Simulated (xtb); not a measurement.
C₂H₆O₂, triplet, at the geometry of the source list (a higher spin typed on purpose: for a closed-shell molecule this is an excited state). Base run: GFN2-xTB in xtb.

Here is a job for xtb.
```
$ xtb mol.xyz --gfn 2 --uhf 2 --json

# file mol.xyz
10

O      1.30260000    -0.68770000     0.16370000
C      0.54770000     0.48680000    -0.07300000
C     -0.89320000     0.05090000    -0.34010000
O     -1.44480000    -0.61330000     0.76470000
H      2.21430000    -0.44810000     0.34940000
H      0.57520000     1.14410000     0.80610000
H      0.93500000     1.03380000    -0.94260000
H     -1.51960000     0.92540000    -0.52550000
H     -0.90580000    -0.59780000    -1.22740000
H     -0.81140000    -1.29420000     1.02450000
```

The base run was repeated with changes; each row names its change, and settings that it needs were set with it.

| change | ΔE vs base (mEh) | dipole (D) | G_solv (kcal/mol) | SCF cycles |
|---|---|---|---|---|
| base | 0.000 | 1.93 | - | 16 |
| acc = 1000 | 2.278 | 1.95 | - | 9 |
| file = coord | 0.000 | 1.93 | - | 16 |
| acc = 30 | 0.000 | 1.93 | - | 13 |
| acc = 0.1 | 0.000 | 1.93 | - | 19 |
| gbsa = toluene | -5.733 | 2.19 | -3.77 | 15 |
| alpb = chcl3 | -8.342 | 2.24 | -5.71 | 15 |

ALPB and GBSA are two models with their own fitted parameters for each solvent, which aren't always the measured dielectric constant.
